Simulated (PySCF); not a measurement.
**C3H6CuNS: core ionisation energies**

Cu(SMe2)(CN), C3H6CuNS (singlet state).
Geometry (PBE0-D3(BJ)/def2-SVP, Å), atoms numbered from 1 in this order:
```xyz
12
C3H6CuNS angstrom
Cu     0.6187   -0.6893   -1.5221
S      0.5294   -0.6059    0.6997
C     -1.2454   -0.7063    1.0365
C      0.8587    1.1358    1.0593
H     -1.8064    0.0167    0.4295
H     -1.4265   -0.5351    2.1069
H     -1.5605   -1.7249    0.7743
H      0.2231    1.7943    0.4524
H      0.7014    1.3254    2.1305
H      1.9123    1.3176    0.8117
C      0.6502   -0.7080   -3.3814
N      0.6603   -0.7031   -4.5462
```

Level of theory: delta-SCF UKS SCAN, pcX-2 on the ionised atom (unc-x2c-TZVPall on a metal), pcseg-1 elsewhere, spin-free X2C (PySCF 2.14.0). Each binding energy is the total energy of the core-ionised species, with the hole localised on one atom, minus that of the ground state; both are solved self-consistently, so orbital relaxation is included.

Task: Give the core binding energies atom by atom.

Result: 
```json
{"atom(s)": "Cu1", "bonded to": "S and C", "level": "Cu 2p3/2", "binding energy (eV)": "938.39", "2p1/2 (eV)": "959.06", "above the level's lowest (eV)": "0.00", "count": "1"}
{"atom(s)": "S2", "bonded to": "2 C and Cu", "level": "S 1s", "binding energy (eV)": "2479.04", "2p1/2 (eV)": "–", "above the level's lowest (eV)": "0.00", "count": "1"}
{"atom(s)": "C3/C4", "bonded to": "S and 3 H", "level": "C 1s", "binding energy (eV)": "292.42", "2p1/2 (eV)": "–", "above the level's lowest (eV)": "+2.67", "count": "2"}
{"atom(s)": "C11", "bonded to": "N and Cu", "level": "C 1s", "binding energy (eV)": "289.75", "2p1/2 (eV)": "–", "above the level's lowest (eV)": "0.00", "count": "1"}
{"atom(s)": "N12", "bonded to": "C", "level": "N 1s", "binding energy (eV)": "403.07", "2p1/2 (eV)": "–", "above the level's lowest (eV)": "0.00", "count": "1"}
```

Lowest listed C 1s: C11, bonded to N and Cu. Highest, 2.67 eV above it: C3/C4, bonded to S and 3 H.

Task: What is the longest wavelength that can ionise N 1s of N12 vertically?

Result: λ = hc/E = 12398.42 eV Å / 403.07 eV = 30.760 Å.

Task: Which effective nuclear charge Zeff reproduces each element's mean 1s value in the hydrogen-like formula E = 13.606 eV × Zeff²?

Result: C (Z = 6): mean 291.5 eV, Zeff = 4.63, Z − Zeff = 1.37; N (Z = 7): mean 403.1 eV, Zeff = 5.44, Z − Zeff = 1.56; S (Z = 16): mean 2479.0 eV, Zeff = 13.50, Z − Zeff = 2.50. Means run over the listed sites, weighted by atom count.

Atoms equivalent by their bonding share one computed value, that of the first of them. Not every level is listed. For 2p shells one spin-free hole was relaxed; a mean-field spin–orbit operator and the ground-state splitting of the three 2p orbitals were then diagonalised within the shell. The shell's mean is (2 × 2p3/2 + 2p1/2)/3, and the degeneracies 2j + 1 give areas of 2:1. 2p1/2 minus 2p3/2 (ligand field included): Cu 20.67 eV. Satellites of the metal's 2p lines aren't described. Isolated species at its PBE0-D3(BJ)/def2-SVP geometry, gas phase. Metal 2p energies of this one-determinant scheme are less reliable than its 1s energies.

Cost: the PySCF run behind this (12 atoms in its input) needed 38 s of wall time on one thread of Intel Xeon 6975P-C, with a peak memory of 0.65 GiB. The host was shared with other jobs.
